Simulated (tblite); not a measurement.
Species: C5H11BOS3.
Numbering: `[CH3:1][B:2]1[S:3][CH2:4][CH:5]([S@:6]([CH3:7])=[O:8])[CH2:9][S:10]1` (hydrogens: H11, H12, H13 on C1; H14, H15 on C4; H16 on C5; H17, H18, H19 on C7; H20, H21 on C9)

Computed with GFN2-xTB (tblite), gas phase: L-BFGS steps from a force-field or distance-geometry start until the largest atomic force falls under 0.01 eV/Å.

Step 98: E = -853.6265 eV
```
atom  x, y, z in Å  |  force x, y, z in eV/Å
C1      3.4008    0.7535    1.7775   -0.012  -0.001  -0.028
B2      2.1742    0.3428    0.8628   -0.024   0.041   0.020
S3      1.2204    1.7081    0.1963   -0.018  -0.014  -0.014
C4     -0.1697    0.9764   -0.7784    0.020  -0.023  -0.014
C5     -0.6008   -0.3808   -0.2921   -0.006   0.002   0.000
S6     -2.1510   -0.9027   -1.2494    0.013   0.008   0.012
C7     -3.3159    0.2405   -0.3809    0.015  -0.013  -0.018
O8     -2.4503   -2.2412   -0.7502   -0.020   0.005  -0.009
C9      0.4246   -1.4605   -0.5462   -0.023   0.005  -0.003
S10     1.8470   -1.3969    0.6177    0.018   0.027  -0.014
H11     3.1625    1.6101    2.4060    0.030  -0.004   0.011
H12     4.2481    1.0528    1.1596    0.009  -0.010   0.024
H13     3.7421   -0.0552    2.4191   -0.001  -0.014  -0.009
H14     0.1490    0.9291   -1.8207    0.020   0.011   0.003
H15    -0.9660    1.7143   -0.6855    0.032  -0.023   0.002
H16    -0.8730   -0.3727    0.7670   -0.013   0.029  -0.011
H17    -3.1705    0.1915    0.6915   -0.006  -0.019   0.019
H18    -3.1601    1.2461   -0.7524   -0.001  -0.001   0.003
H19    -4.3184   -0.0896   -0.6312   -0.014  -0.021   0.004
H20    -0.0233   -2.4430   -0.3931   -0.017  -0.002   0.014
H21     0.8215   -1.4058   -1.5613   -0.003   0.018   0.008
```

Step 99: E = -853.6270 eV
```
atom  x, y, z in Å  |  force x, y, z in eV/Å
C1      3.4017    0.7530    1.7782   -0.018  -0.002  -0.030
B2      2.1774    0.3441    0.8603   -0.042   0.037   0.009
S3      1.2225    1.7092    0.1933   -0.003  -0.009   0.006
C4     -0.1677    0.9784   -0.7798    0.002  -0.038  -0.026
C5     -0.6016   -0.3784   -0.2933    0.004   0.001   0.005
S6     -2.1516   -0.9021   -1.2506    0.027   0.024  -0.003
C7     -3.3164    0.2383   -0.3793    0.002  -0.011  -0.018
O8     -2.4487   -2.2418   -0.7540   -0.020   0.005  -0.001
C9      0.4227   -1.4598   -0.5460   -0.021   0.007   0.006
S10     1.8484   -1.3952    0.6147    0.014   0.027  -0.019
H11     3.1604    1.6085    2.4065    0.035   0.006   0.016
H12     4.2522    1.0520    1.1647    0.010  -0.008   0.022
H13     3.7386   -0.0566    2.4206    0.006  -0.019  -0.006
H14     0.1528    0.9300   -1.8215    0.014   0.008  -0.003
H15    -0.9636    1.7172   -0.6888    0.034  -0.027   0.003
H16    -0.8752   -0.3691    0.7656   -0.005   0.028  -0.017
H17    -3.1676    0.1892    0.6925   -0.012  -0.021   0.023
H18    -3.1655    1.2452   -0.7496    0.006  -0.007  -0.002
H19    -4.3184   -0.0950   -0.6279   -0.013  -0.017   0.011
H20    -0.0263   -2.4410   -0.3869   -0.013   0.000   0.005
H21     0.8169   -1.4094   -1.5627   -0.006   0.017   0.019
```

Step 100: E = -853.6276 eV
```
atom  x, y, z in Å  |  force x, y, z in eV/Å
C1      3.4025    0.7522    1.7789   -0.007   0.005  -0.043
B2      2.1802    0.3465    0.8573   -0.048   0.025   0.001
S3      1.2248    1.7106    0.1902    0.009   0.007   0.026
C4     -0.1650    0.9804   -0.7815   -0.013  -0.043  -0.039
C5     -0.6025   -0.3752   -0.2945    0.011  -0.005   0.011
S6     -2.1519   -0.9014   -1.2518    0.034   0.032  -0.016
C7     -3.3172    0.2350   -0.3781   -0.018  -0.009  -0.009
O8     -2.4474   -2.2420   -0.7567   -0.015   0.006   0.003
C9      0.4198   -1.4586   -0.5455   -0.005   0.003   0.015
S10     1.8504   -1.3924    0.6106    0.000   0.022  -0.029
H11     3.1599    1.6066    2.4070    0.031   0.021   0.029
H12     4.2577    1.0503    1.1717    0.001  -0.008   0.013
H13     3.7345   -0.0589    2.4212    0.009  -0.035   0.009
H14     0.1581    0.9316   -1.8222    0.006  -0.001  -0.013
H15    -0.9598    1.7207   -0.6929    0.029  -0.026   0.002
H16    -0.8781   -0.3635    0.7640    0.003   0.026  -0.018
H17    -3.1655    0.1847    0.6935   -0.018  -0.020   0.018
H18    -3.1711    1.2433   -0.7467    0.009  -0.010  -0.004
H19    -4.3188   -0.1021   -0.6249   -0.003  -0.009   0.016
H20    -0.0299   -2.4385   -0.3792   -0.008   0.004  -0.005
H21     0.8103   -1.4125   -1.5642   -0.007   0.011   0.032
```

Step 101: E = -853.6283 eV
```
atom  x, y, z in Å  |  force x, y, z in eV/Å
C1      3.4031    0.7513    1.7795   -0.002   0.002  -0.017
B2      2.1821    0.3495    0.8550   -0.040   0.010  -0.005
S3      1.2268    1.7123    0.1873    0.015   0.023   0.041
C4     -0.1623    0.9818   -0.7844   -0.018  -0.033  -0.036
C5     -0.6032   -0.3718   -0.2955    0.013  -0.008   0.011
S6     -2.1521   -0.9008   -1.2525    0.030   0.023  -0.021
C7     -3.3187    0.2312   -0.3773   -0.028  -0.004   0.008
O8     -2.4472   -2.2416   -0.7570   -0.002   0.012  -0.001
C9      0.4169   -1.4570   -0.5451    0.008  -0.002   0.025
S10     1.8530   -1.3893    0.6052   -0.009   0.020  -0.031
H11     3.1609    1.6053    2.4088    0.028   0.017   0.028
H12     4.2633    1.0478    1.1792    0.000  -0.004  -0.009
H13     3.7306   -0.0622    2.4216    0.001  -0.029   0.008
H14     0.1639    0.9333   -1.8236   -0.001  -0.013  -0.028
H15    -0.9552    1.7239   -0.6971    0.015  -0.020  -0.002
H16    -0.8801   -0.3563    0.7624    0.009   0.021  -0.013
H17    -3.1648    0.1787    0.6944   -0.023  -0.014   0.004
H18    -3.1758    1.2406   -0.7443    0.006  -0.011  -0.001
H19    -4.3197   -0.1097   -0.6226    0.005   0.001   0.017
H20    -0.0334   -2.4357   -0.3722   -0.003   0.008  -0.013
H21     0.8028   -1.4144   -1.5657   -0.005   0.003   0.036
```

**Question.** Estimate the geometry and energy of step 102. (The exact step hangs on the optimiser's Hessian estimate; all steps are aligned on step 101, rigid shifts and turns removed.)

**Answer.** E = -853.6289 eV, largest force 0.054 eV/Å
```
atom  x, y, z in Å  |  force x, y, z in eV/Å
C1      3.4032    0.7506    1.7791    0.010   0.001   0.004
B2      2.1815    0.3522    0.8543   -0.022  -0.003  -0.003
S3      1.2261    1.7140    0.1883    0.008   0.039   0.036
C4     -0.1606    0.9823   -0.7868   -0.006  -0.008  -0.025
C5     -0.6038   -0.3691   -0.2959    0.006  -0.008   0.008
S6     -2.1515   -0.9001   -1.2535    0.012   0.004  -0.015
C7     -3.3199    0.2279   -0.3771   -0.025  -0.006   0.021
O8     -2.4470   -2.2409   -0.7575    0.012   0.015  -0.011
C9      0.4145   -1.4555   -0.5435    0.018  -0.009   0.024
S10     1.8535   -1.3866    0.6029   -0.009   0.016  -0.028
H11     3.1643    1.6043    2.4101    0.020   0.011   0.029
H12     4.2667    1.0454    1.1831   -0.001  -0.002  -0.031
H13     3.7280   -0.0658    2.4191   -0.005  -0.026   0.015
H14     0.1695    0.9345   -1.8245   -0.004  -0.025  -0.036
H15    -0.9517    1.7259   -0.7015   -0.003  -0.013  -0.007
H16    -0.8814   -0.3494    0.7616    0.008   0.014  -0.005
H17    -3.1637    0.1722    0.6946   -0.028  -0.002  -0.012
H18    -3.1775    1.2376   -0.7435   -0.004  -0.007   0.007
H19    -4.3209   -0.1150   -0.6208    0.016   0.009   0.013
H20    -0.0362   -2.4333   -0.3674   -0.002   0.005  -0.015
H21     0.7977   -1.4142   -1.5651    0.000  -0.006   0.032
```

The energy changes by -0.0006 eV. The first-order estimate −F·Δx gives -0.0009 eV and the mean of the old and new forces, exact on a quadratic surface, -0.0006 eV. The step makes an angle of 73° with the force vector and moves no atom by more than 0.007 Å.

What follows is the cost of the whole relaxation. On an Arm Neoverse N1 with one thread, shared host, this took 3.3 s wall.
